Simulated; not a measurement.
The samarium ion Sm+, configuration [Xe] 4f6 6s1 (the NIST ground configuration). Method: scalar-relativistic Kohn-Sham, PBE, spin-polarised, spherical densities, finite nucleus; open shells are filled with parallel spins first (spin-orbit coupling, left out, can overturn this in heavy ions); Fermi nuclear charge, rms radius 5.0819 fm; computed with a radial shooting solver on a logarithmic mesh with Libxc functionals.

Normalised radial functions P(r) = r R(r), r in bohr:

r	4d down	5p down	4f down
0.001749	0.0000	0.0021	0.0000
0.002371	0.0001	0.0036	0.0000
0.003213	0.0002	0.0061	0.0000
0.004354	0.0004	0.0102	0.0000
0.005901	0.0010	0.0170	0.0000
0.008062	0.0023	0.0282	0.0000
0.01093	0.0052	0.0454	0.0000
0.01481	0.0117	0.0710	0.0001
0.02007	0.0256	0.1061	0.0003
0.02742	0.0551	0.1497	0.0009
0.03716	0.1112	0.1896	0.0026
0.05036	0.2107	0.2045	0.0073
0.06825	0.3664	0.1614	0.0193
0.0925	0.5662	0.0351	0.0475
0.1264	0.7422	-0.1562	0.1100
0.1713	0.7347	-0.2902	0.2250
0.2321	0.3876	-0.2161	0.4075
0.3146	-0.3002	0.0976	0.6409
0.4297	-1.0447	0.4141	0.8659
0.5824	-1.3583	0.3510	0.9762
0.7893	-1.1161	-0.1332	0.9278
1.07	-0.6184	-0.6750	0.7627
1.45	-0.2287	-0.8911	0.5607
1.981	-0.0500	-0.7059	0.3666
2.684	-0.0061	-0.3714	0.2187
3.638	-0.0003	-0.1284	0.1183
4.93	0.0000	-0.0258	0.0529
6.736	0.0000	-0.0024	0.0174
9.129	0.0000	-0.0001	0.0042
12.37	0.0000	0.0000	0.0006

4d down: eigenvalue -131.53 eV, 1 radial node at r = 0.279 bohr, <r> = 0.671 bohr, 90 % of the charge inside 1.01 bohr. 5p down: eigenvalue -27.895 eV, 3 radial nodes at r = 0.0984, 0.290, 0.736 bohr, <r> = 1.68 bohr, 90 % of the charge inside 2.47 bohr. 4f down (empty): eigenvalue -5.743 eV, 0 radial nodes, <r> = 1.07 bohr, 90 % of the charge inside 1.95 bohr.

Time and hardware: the calculation behind this needed 0.22 s of wall time on one thread (processor not recorded).
